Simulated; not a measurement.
Question: Species: Cm3+. Configuration: [Hg] 5f7 6p5 7s1 (not the ground configuration). All-electron calculation, scalar-relativistic Kohn-Sham, PBEsol, spin-polarised, spherical densities, point nucleus; open shells are filled with parallel spins first (spin-orbit coupling, left out, can overturn this in heavy ions). Program: a radial shooting solver on a logarithmic mesh with Libxc functionals. Some entries of the table are withheld. Estimate them.

orbital,occ.,eigenvalue (eV),<1/r> (bohr^-1),r(max) (bohr)
1s up,1,-128973.6,133.3,0.007489
1s down,1,-128973.5,133.3,0.007489
2s up,1,-24541.11,31.42,0.04512
2s down,1,-24541.04,31.42,0.04512
2p up,3,-20050.11,25.51,0.03910
2p down,3,-20050.03,25.51,0.03910
3s up,1,-6304.706,11.52,0.1281
3s down,1,-6303.823,11.52,0.1281
3p up,3,-5071.964,9.877,0.1321
3p down,3,-5071.035,9.878,0.1321
3d up,5,-4078.252,9.117,0.1082
3d down,5,-4077.510,9.117,0.1082
4s up,1,-1669.835,5.040,0.2846
4s down,1,-1669.204,5.039,0.2847
4p up,3,-1268.211,4.375,0.3066
4p down,3,-1267.653,4.375,0.3066
4d up,5,-890.4789,3.951,0.3092
4d down,5,-889.8618,3.951,0.3093
4f up,7,-498.9294,3.613,0.2662
4f down,7,-498.0232,3.613,0.2663
5s up,1,-403.7963,2.304,0.5850
5s down,1,-400.9636,2.312,0.5841
5p up,3,-277.2647,1.970,0.6530
5p down,3,-273.6523,1.979,0.6515
5d up,5,-151.2178,1.647,0.7327
5d down,5,-146.8576,1.657,0.7298
6s up,1,-86.1931,0.9983,1.226
6s down,1,-81.3822,0.9896,1.229
6p up,3,-54.8664,0.7991,1.463
6p down,2,-50.8287,0.7845,1.475
5f up,7,-36.8181,1.122,0.9177
5f down,0,-32.0425,1.113,0.9121
6d up,0,-26.7059,0.5537,1.972
7s up,1,-25.8210,(1),2.760
6d down,0,-23.9128,0.5336,2.016
7s down,0,-23.6640,(2),2.820
7p up,0,-18.5442,0.3450,3.423
6f up,0,-10.4674,0.2774,3.953

Answer: 
(1) 7s up <1/r> (bohr^-1): 0.4284
(2) 7s down <1/r> (bohr^-1): 0.4187

Run time: the run behind this took 0.47 s of wall time on one thread (processor not recorded).
